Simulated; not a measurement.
# Abstraction of Br: CHBr2F + C4H9 → CHBrF + C4H9Br

Species: CHBr2F (dibromofluoromethane) `FC(Br)Br`, singlet; C4H9 `[CH2]CCC`, doublet; CHBrF `F[CH]Br`, doublet; C4H9Br (1-bromobutane) `CCCCBr`, singlet. A radical takes Br: the energy is the difference in strength between two C–Br bonds in different surroundings.

Shapes, held fixed at every level: PBE0-D4/def2-TZVP. Flexible molecules stand in one conformer, not always the lowest. Programs: an electronic-structure code. The zero-point and thermal change to 298 K, harmonic and unscaled (PBE0-D4/def2-TZVP), is +6.1 kJ/mol.

```json
{"level": "MP2/def2-TZVPP", "kind": "perturbation theory", "ΔH(298 K) (kJ/mol)": "-24.9", "less CCSD/def2-SVP": "+5.9"}
{"level": "HF/def2-TZVPP", "kind": "Hartree–Fock", "ΔH(298 K) (kJ/mol)": "-27.7", "less CCSD/def2-SVP": "+3.1"}
{"level": "PBE-D4/def2-TZVPP", "kind": "GGA", "ΔH(298 K) (kJ/mol)": "-25.0", "less CCSD/def2-SVP": "+5.8"}
{"level": "PBE0-D4/def2-TZVPP", "kind": "global hybrid", "ΔH(298 K) (kJ/mol)": "-26.6", "less CCSD/def2-SVP": "+4.2"}
{"level": "r2SCAN0-D4/def2-TZVPP", "kind": "global hybrid", "ΔH(298 K) (kJ/mol)": "-24.7", "less CCSD/def2-SVP": "+6.1"}
{"level": "wB97M-V/def2-TZVPP", "kind": "range-separated hybrid", "ΔH(298 K) (kJ/mol)": "-24.5", "less CCSD/def2-SVP": "+6.3"}
{"level": "wB97X-V/def2-TZVPP", "kind": "range-separated hybrid", "ΔH(298 K) (kJ/mol)": "-29.0", "less CCSD/def2-SVP": "+1.8"}
{"level": "CCSD/def2-SVP", "kind": "coupled cluster or CI", "ΔH(298 K) (kJ/mol)": "-30.8", "less CCSD/def2-SVP": "0.0"}
```

The highest level, CCSD/def2-SVP, gives ΔH(298 K) = -30.8 kJ/mol; the levels span -30.8 to -24.5. The column of differences is taken from that level and isn't an error. No measured value is set beside it here. Open shells run unrestricted. Relativity is left out for Br. Outer-core shells of Br are correlated in most correlated rows, in sets that cover them unevenly.

Cost: 32 timed runs behind this (inputs of 4 to 14 atoms) took 1.5 s to 2.7 min of wall time each (median 7.5 s), on 2 to 4 threads of AMD EPYC 7R13 or Arm Neoverse V1 (where recorded), plus one NVIDIA H100 GPU for 8 of the runs. Among them: PBE-D4/def2-TZVPP single point (4 runs), 1.5 to 8 s each on 2 to 4 threads, plus one NVIDIA H100 GPU for one of the runs; PBE0-D4/def2-TZVP vibrational analysis (4 runs), 41 s to 2.7 min each on 2 to 4 threads, plus one NVIDIA H100 GPU for one of the runs. This isn't a like-for-like benchmark. Some hosts and some GPUs were shared with other jobs. The program was a development build.
